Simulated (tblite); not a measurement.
C₆H₃BrN (doublet state).
Bonds: C1–C2 (double), C2–Br3, C2–C4, C4–C5, C5–C6 (triple), C6–C7, C7–N8 (triple). Hydrogens: H9, H10 on C1; H11 on C4.
Bond orders are those of one Lewis drawing.

Computed with GFN2-xTB (tblite), gas phase: L-BFGS steps from a force-field or distance-geometry start until the largest atomic force falls under 0.01 eV/Å.

At the end of the run (lengths in Å): C6–C7 1.349, C4–C5 1.361, C2–Br3 1.920, C5≡C6 1.227, C2–C4 1.411, C4–H11 1.081, C7≡N8 1.154, C1–C2–Br3 118.7°, Br3–C2–C4 115.3°, C2–C4–C5 123.0°, C1–C2–C4 126.0°, C1–C2–C4–C5 0°.

**Question.** These geometries were met on the way; a selection of coordinates is given. Order them by energy above the end point, lowest first.
A. C6–C7 1.354, C4–C5 1.376, C2–Br3 1.943, C5≡C6 1.245, C2–C4 1.426, C4–H11 1.090, C7≡N8 1.157, C1–C2–Br3 116.5°, Br3–C2–C4 117.1°, C2–C4–C5 124.5°, C1–C2–C4 126.4°, C1–C2–C4–C5 0°
B. C6–C7 1.354, C4–C5 1.367, C2–Br3 1.938, C5≡C6 1.225, C2–C4 1.414, C4–H11 1.081, C7≡N8 1.152, C1–C2–Br3 116.4°, Br3–C2–C4 117.1°, C2–C4–C5 124.9°, C1–C2–C4 126.5°, C1–C2–C4–C5 0°
C. C6–C7 1.405, C4–C5 1.401, C2–Br3 1.917, C5≡C6 1.276, C2–C4 1.417, C4–H11 1.098, C7≡N8 1.168, C1–C2–Br3 117.4°, Br3–C2–C4 116.4°, C2–C4–C5 124.0°, C1–C2–C4 126.2°, C1–C2–C4–C5 0°
D. C6–C7 1.545, C4–C5 1.422, C2–Br3 1.865, C5≡C6 1.199, C2–C4 1.450, C4–H11 1.075, C7≡N8 1.162, C1–C2–Br3 119.9°, Br3–C2–C4 115.9°, C2–C4–C5 123.1°, C1–C2–C4 124.2°, C1–C2–C4–C5 0°
E. C6–C7 1.394, C4–C5 1.412, C2–Br3 1.938, C5≡C6 1.211, C2–C4 1.424, C4–H11 1.101, C7≡N8 1.134, C1–C2–Br3 116.7°, Br3–C2–C4 117.3°, C2–C4–C5 124.7°, C1–C2–C4 126.0°, C1–C2–C4–C5 0°

**Answer.** B (0.021 eV), A (0.055 eV), E (0.151 eV), C (0.261 eV), D (0.778 eV).

```tsv
step	E above end (eV)	rms distance from the end, all atoms (Å)	largest force (eV/Å)	rms shift of all bonds from the end (Å)
7	0.021	0.039	0.448	0.006
5	0.055	0.048	1.291	0.012
3	0.151	0.055	3.538	0.025
2	0.261	0.070	2.426	0.028
0	0.778	0.092	6.608	0.069
```

Rows stand in the order of the answer.

The GFN2-xTB geometry optimisation behind this (11 atoms in its input) needed 0.25 s (wall time) on one thread of Arm Neoverse V1, with a peak memory of 0.18 GiB. The host was shared with other jobs.
